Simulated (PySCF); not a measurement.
B(Cl)2(Me)(OH2) (CH₅BCl₂O), SMILES ClB(C)Cl.O (of its parts, which are bonded in the computed structure), neutral, multiplicity 1. Atoms are numbered in the order given.

```xyz
10

B     -0.0857     0.3214     0.0000
Cl    -0.2414    -0.6874     1.5444
Cl    -0.2414    -0.6874    -1.5444
C     -0.8179     1.7163     0.0000
H     -0.5674     2.3090    -0.8946
H     -0.5674     2.3090     0.8946
H     -1.9089     1.5615     0.0000
O      1.5934     0.6252     0.0000
H      1.9204     0.1429    -0.7832
H      1.9204     0.1429     0.7832
```

Coordinates come from a B3LYP-D3(BJ)/def2-SVP optimisation. The structure was generated by enumeration; whether it is a known compound was not checked.

The numbers are results of PBE/def2-TZVP (PySCF), not measurements.

ESP charges are fitted to the potential on shells at 1.4 to 2.0 van der Waals radii. Atomic charges (e):

```json
[
 {"atom": "B1", "ESP fit": "0.27", "meta-Löwdin": "0.14"},
 {"atom": "Cl2", "ESP fit": "-0.24", "meta-Löwdin": "-0.20"},
 {"atom": "Cl3", "ESP fit": "-0.24", "meta-Löwdin": "-0.20"},
 {"atom": "C4", "ESP fit": "-0.49", "meta-Löwdin": "-0.46"},
 {"atom": "H5", "ESP fit": "0.13", "meta-Löwdin": "0.13"},
 {"atom": "H6", "ESP fit": "0.13", "meta-Löwdin": "0.13"},
 {"atom": "H7", "ESP fit": "0.15", "meta-Löwdin": "0.14"},
 {"atom": "O8", "ESP fit": "-0.41", "meta-Löwdin": "-0.42"},
 {"atom": "H9", "ESP fit": "0.35", "meta-Löwdin": "0.38"},
 {"atom": "H10", "ESP fit": "0.35", "meta-Löwdin": "0.38"}
]
```

Problem. Give the Mayer and Wiberg (Löwdin basis) orders of the bonds. (Estimate from the structure and the level; the computed values follow.)

Solution. 
```csv
bond,Mayer,Wiberg
B1–Cl2,1.19,1.87
B1–Cl3,1.19,1.87
B1–C4,1.04,1.37
C4–H5,0.94,0.86
C4–H6,0.94,0.86
C4–H7,0.95,0.85
B1–O8,0.63,0.99
O8–H9,0.84,0.96
O8–H10,0.84,0.96
```
